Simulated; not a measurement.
Charge is removed step by step from the 7s1/2 level of the protactinium ion Pa+, starting from [Rn] 5f2 7s2. Method: Dirac Kohn-Sham, PBE, spin-unpolarised, spherical densities, finite nucleus; open shells are shared between the two j in proportion to 2j + 1; Fermi nuclear charge, rms radius 5.6995 fm; computed with a radial shooting solver on a logarithmic mesh with Libxc functionals.

removed (e)  E - E(0) (eV)  eigenvalue (eV)  E minus straight line (eV)
0                    0.000           -9.726                       0.000
0.125                1.258          -10.408                      -0.305
0.25                 2.602          -11.097                      -0.525
0.375                4.033          -11.792                      -0.658
0.5                  5.551          -12.493                      -0.704
0.625                7.156          -13.200                      -0.662
0.75                 8.851          -13.914                      -0.531
0.875               10.635          -14.633                      -0.311
1                   12.510          -15.360                       0.000

Removing the whole electron costs 12.510 eV by Delta-SCF, against 9.726 eV from minus the eigenvalue at the starting occupation. Slater's transition state (half an electron removed) gives 12.493 eV. Integrating minus the eigenvalue over the occupation (Janak's theorem) gives 12.510 eV. The mean slope of the eigenvalue, de/dn, is 5.63 eV per electron.

Cost: 9 timed runs behind this took 0.22 s of wall time each, on one thread (processor not recorded).
